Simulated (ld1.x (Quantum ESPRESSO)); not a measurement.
## PBEsol RRKJ dataset for fluorine, scalar-relativistic all-electron reference.

- Element: F
- Generator: ld1.x (Quantum ESPRESSO) 7.5
- Type: norm-conserving RRKJ (Kleinman–Bylander form)
- Functional: PBEsol
- Relativity: scalar-relativistic
- Frozen core: [He]
- Valence charge: 7
- Reference configuration: 2s2 2p5
- Partial waves: 2s (bound): rc 0.60 bohr; 2p (bound): rc 1.55 bohr
- Local potential: all-electron potential smoothed inside 1.00 bohr (lloc = -1)
- Core correction: Bessel-smoothed model core inside 0.50 bohr
- rho0: 0.001

All-electron outer shells of the reference configuration (PBEsol, scalar-relativistic, ld1.x):

| shell | level (eV) | outermost node (bohr) | outermost maximum (bohr) |
| --- | --- | --- | --- |
| 1s | -661.16 | – | 0.11 |
| 2s | -29.72 | 0.24 | 0.76 |
| 2p | -11.05 | – | 0.71 |

Estimate the cutoffs (Ry, on a coarse ladder) from which the occupation-weighted sum of valence levels, in a spherical-Bessel basis at the reference potential, stays within 10 and 1 mRy of its value at 400 Ry.

over 300 Ry and over 300 Ry.

What does a ghost test show?

No extra level below or beside the all-electron valence levels (s, p, d, f tested).

Which valence shell sets the plane-wave cutoff?

2s: its level needs over 300 Ry to come within 1 mRy, against 55 Ry for 2p.

Tests: 2s2 2p4; 2s2 2p3; 2s2 2p2; 2s2 2p1; 2s1 2p5; 2s2 2p5.3; 2s2 2p4.5. Which has the largest error in its energy relative to the reference configuration, and how large is it?

2s2 2p1, with +4160 meV (all-electron minus pseudo) on +203.68 eV.

Timing: the run behind this took 0.56 s of wall time on one thread (processor not recorded).
